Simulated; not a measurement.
`[F][ZnH]` + H₂ → `[ZnH2]` + H–F at 500 K and 1 bar (hydrogenolysis of a Zn–F bond).

Gas-phase electronic energies from the program, PBE0-D4/def2-TZVP geometries. CCSD(T)/CBS adds triple-zeta CCSD(T) − MP2 to the extrapolated MP2 energy (def2 sets, frozen cores). This one scheme is used for every species. Scalar relativity is left out up to krypton.

| species | CCSD(T)/CBS energy (Eh) | H − E (kJ/mol) | S (J/(mol·K)) |
| --- | --- | --- | --- |
| `[F][ZnH]` | -1878.79355 | 41.6 | 257.8 |
| H₂ | -1.17544 | 41.0 | 145.5 |
| `[ZnH2]` | -1779.54550 | 48.1 | 221.7 |
| H–F | -100.39570 | 39.4 | 188.7 |

H − E and S are ideal-gas, rigid-rotor, harmonic terms from PBE0-D4/def2-TZVP. The MP2-based limit puts H₂ 0.8 mEh under its directly extrapolated value; such offsets cancel only in part. 1 Eh = 2625.50 kJ/mol, R = 8.31446 J/(mol·K).

**Question.** By hand: ΔE, ΔH, ΔS and ΔG.

**Answer.** ΔE = (-1779.54550) + (-100.39570) − (-1878.79355) − (-1.17544) = 0.02779 Eh = 73.0 kJ/mol. Δ(H − E) = 48.1 + 39.4 − 41.6 − 41.0 = 4.9, so ΔH = 77.9 kJ/mol. ΔS = 221.7 + 188.7 − 257.8 − 145.5 = 7.1 J/(mol·K). ΔG = 77.9 − 500 × (7.1)/1000 = 74.4 kJ/mol.

**Question.** By hand: the equilibrium constant, and the temperature at which ΔG would vanish if ΔH and ΔS stayed fixed.

**Answer.** log₁₀ K = −ΔG/(RT ln 10) = -7.8. ΔG = 0 at ΔH/ΔS = 10972 K, far beyond where these terms or the molecules hold.

The number of gas molecules stays the same, so ΔS is small and ΔH decides. A doubt of 5 kJ/mol in ΔE shifts log₁₀ K by 0.5 here. These are equilibria of isolated gas molecules and say nothing of rates. Largest T1 diagnostic: 0.018 (customary marks: 0.02 for closed shells, 0.045 for open ones).

Wall times of runs on species here (2 to 3 atoms): PBE0-D4/def2-TZVP relaxation (4 runs), 0.15 to 4.9 s each; PBE0-D4/def2-TZVP vibrational analysis (4 runs), 0.15 to 9.5 s each. They ran on 2 threads of AMD EPYC 7R13 (where recorded). Some hosts were shared with other jobs. The program was a development build.
